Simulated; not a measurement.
SiMe2(OiPr)2 (C₈H₂₀O₂Si). Total charge 0; singlet. Geometry r2SCAN-D4/def2-SVP, basis def2-TZVP.

```xyz
31

Si    0.278   -0.527   -0.875
C    -0.634   -0.598   -2.502
H     0.086   -0.689   -3.331
H    -1.217    0.322   -2.670
H    -1.321   -1.458   -2.561
C     1.237   -2.099   -0.558
H     2.042   -2.220   -1.302
H     0.592   -2.991   -0.608
H     1.704   -2.077    0.439
O    -0.762   -0.216    0.399
C    -2.154   -0.488    0.493
C    -2.717    0.382    1.604
C    -2.391   -1.972    0.743
H    -2.647   -0.206   -0.461
H    -2.238    0.124    2.562
H    -3.805    0.242    1.706
H    -2.517    1.443    1.396
H    -2.003   -2.581   -0.089
H    -1.874   -2.285    1.665
H    -3.465   -2.192    0.851
O     1.327    0.763   -0.944
C     1.614    1.704    0.088
C     2.508    2.773   -0.516
C     2.251    1.019    1.290
H     0.662    2.168    0.416
H     3.460    2.326   -0.847
H     2.727    3.565    0.217
H     2.022    3.228   -1.392
H     1.554    0.289    1.731
H     3.172    0.495    0.986
H     2.509    1.754    2.069
```

```json
{"run": "A", "HOMO (eV)": "-6.81", "LUMO (eV)": "0.92"}
{"run": "B", "HOMO (eV)": "-7.41", "LUMO (eV)": "0.82"}
{"run": "C", "HOMO (eV)": "-6.27", "LUMO (eV)": "0.69"}
{"run": "D", "HOMO (eV)": "-10.12", "LUMO (eV)": "2.87"}
{"run": "E", "HOMO (eV)": "-8.83", "LUMO (eV)": "1.58"}
{"run": "F", "HOMO (eV)": "-5.98", "LUMO (eV)": "0.03"}
```

LC-ωPBE has ω = 0.4 bohr⁻¹. Single mean-field runs in def2-TZVP are fitted with def2-universal-jkfit.

The runs used CAM-B3LYP, LC-ωPBE, PBE, PBE0, r2SCAN, r2SCANh. Estimate which is which.

A r2SCANh (10 % exact exchange); B PBE0 (25 % exact exchange); C r2SCAN (0 % exact exchange); D LC-ωPBE (range-separated); E CAM-B3LYP (range-separated); F PBE (0 % exact exchange). Exact exchange lowers occupied and raises empty levels; among semilocal functionals meta-GGAs tend to open the gap a little, and such runs are hard to tell apart. The gap grows from 6.01 eV (PBE) to 12.98 eV (LC-ωPBE).

Time and hardware: 6 timed runs behind this (inputs of 31 atoms) needed 4.6 to 8 s of wall time each (median 6 s), on one NVIDIA H100 GPU, with 2 threads of AMD EPYC 7R13. Among them: r2SCAN-D4/def2-TZVP single point, 6 s; LC-wPBE/def2-TZVP single point, 6 s. Launch command: `dft run in.yaml --threads 2 --pin off --events-out ev --progress --plain --max-ram 32768MiB --backend cuda --devices 0, --max-vram 18GiB`. This isn't a like-for-like benchmark. The hosts and some GPUs were shared, and the program was a development build.
